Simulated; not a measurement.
Calculated with an electronic-structure code (gas phase, PBE0-D4/def2-TZVP geometries, no zero-point term in ΔE). CBS: MP2 limit from def2 TZ/QZ plus the TZ coupled-cluster correction, frozen cores. This one scheme is used for every species. DFT in def2-TZVPP. B3LYP here is the variant with VWN-RPA as its local correlation; programs differ in this. Each species was taken in one conformer, which may not be the lowest.

Reaction (silylene formation by 1,1-elimination): `CN([SiH3])[SiH2]O` → `CN[SiH3]` + `O[SiH]`

`CN([SiH3])[SiH2]O`:

```xyz
14

C     0.065    1.013    1.194
N    -0.038    0.278   -0.064
Si   -1.520    0.472   -0.936
Si    1.188   -0.850   -0.486
O     1.024   -2.364    0.143
H     1.099    1.023    1.550
H    -0.559    0.578    1.984
H    -0.241    2.057    1.065
H    -1.733    1.911   -1.254
H    -1.440   -0.328   -2.182
H    -2.692    0.024   -0.131
H     1.147   -1.055   -1.948
H     2.469   -0.265   -0.001
H     1.231   -2.494    1.069
```

`CN[SiH3]`:

Cartesian coordinates in Å:
```
C 0.801 0.067 -1.144
N 0.577 0.127 0.285
Si -0.950 -0.177 1.006
H 1.849 -0.154 -1.365
H 0.206 -0.745 -1.572
H 0.527 0.989 -1.674
H 1.204 0.751 0.766
H -1.423 -1.518 0.569
H -2.030 0.795 0.650
H -0.761 -0.135 2.479
```

`O[SiH]`:

Cartesian coordinates in Å:
```
O 0.665 0.172 -0.362
Si -0.545 -0.360 0.636
H 1.548 -0.088 -0.084
H -1.668 0.276 -0.190
```

CCSD(T)/CBS gives +2.70 eV.

(1) Another level gave +2.39 eV. Which?
A. B3LYP/def2-TZVPP
B. ωB97X-V/def2-TZVPP
C. PBE0/def2-TZVPP
D. CCSD(T)/def2-TZVPP

Largest T1 diagnostic among the species: 0.016.

Answers

(1) A. B3LYP 2.39, ωB97X-V 2.75, PBE0 2.61, CCSD(T)/def2-TZVPP 2.65 eV.

In def2-TZVPP, CCSD(T) changes the Hartree–Fock value by +0.08 eV (the triples alone add +0.03 eV) and MP2 changes it by +0.28 eV. The D4 term adds +0.21 eV with B3LYP and +0.12 eV with PBE0; it sums over pairs of atoms, weighted by their polarisabilities, and B3LYP, whose exchange is more repulsive, gets the larger term. From PBE to PBE0 (25 % exact exchange), in def2-TZVPP and without D4, ΔE moves by +0.18 eV.

CCSD(T)/CBS has its own doubt, a few kJ/mol and more with outer-core shells, so smaller differences from it don't rank the levels.

Wall-clock times of runs on species here (4 to 14 atoms): PBE0-D4/def2-TZVPP single point (3 runs), 0.3 to 10 s each on 2 to 4 threads, plus one NVIDIA H100 GPU for one of the runs; wB97X-V/def2-TZVPP single point (3 runs), 0.95 to 12 s each on 2 to 4 threads, plus one NVIDIA H100 GPU for one of the runs; PBE0-D4/def2-TZVP relaxation (3 runs), 2.1 s to 1.9 min each on 2 to 4 threads, plus one NVIDIA H100 GPU for one of the runs; PBE0-D4/def2-TZVP vibrational analysis (2 runs), 6 s to 2.8 min each on 2 to 4 threads. They ran on AMD EPYC 7R13 or Arm Neoverse V2 (where recorded). Some hosts and some GPUs were shared, and the program was a development build.
